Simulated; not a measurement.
`C=N[SiH](O)[SiH3]` + `CC(O)(F)[SeH]` → `OC(F)([SiH3])[SeH]` + `C=N[SiH](C)O`  (redistribution)

Isolated molecules relaxed with PBE0-D4/def2-TZVP; ΔE leaves out vibrations. CBS: MP2 limit from def2 TZ/QZ plus the TZ coupled-cluster correction, frozen cores. DFT in def2-TZVPP. For Se outer-core shells are correlated without core-valence functions, which leaves a few kJ/mol of doubt a bond. Scalar relativity is left out up to krypton. One conformer a species, not always the lowest.

| level | ΔE (kJ/mol) |
| --- | --- |
| B2PLYP | -1.1 |
| PBE | 7.8 |
| HF/def2-TZVPP | 5.1 |
| MP2/def2-QZVPP | -6.3 |

Q: What does CCSD(T)/CBS give? (An estimate is asked.)

A: The calculation gave: -1.3 kJ/mol. The listed levels differ from it by 0.2, 9.1, 6.4, -5.0 kJ/mol.

Largest T1 diagnostic among the species: 0.013.

In def2-TZVPP, CCSD(T) changes the Hartree–Fock value by −4.0 kJ/mol (the triples alone add −0.4 kJ/mol) and MP2 changes it by −9.6 kJ/mol.

CCSD(T)/CBS has its own doubt, a few kJ/mol and more with outer-core shells, so smaller differences from it don't rank the levels.

Wall times of runs on species here (10 to 12 atoms): PBE0-D4/def2-TZVPP single point (4 runs), 1.5 to 3.8 s each; PBE0-D4/def2-TZVP vibrational analysis (3 runs), 1.9 to 2.7 min each. They ran on 4 threads of various AMD EPYC, Arm Neoverse and Intel Xeon processors. The hosts were shared, so the times are rough. The program was a development build.
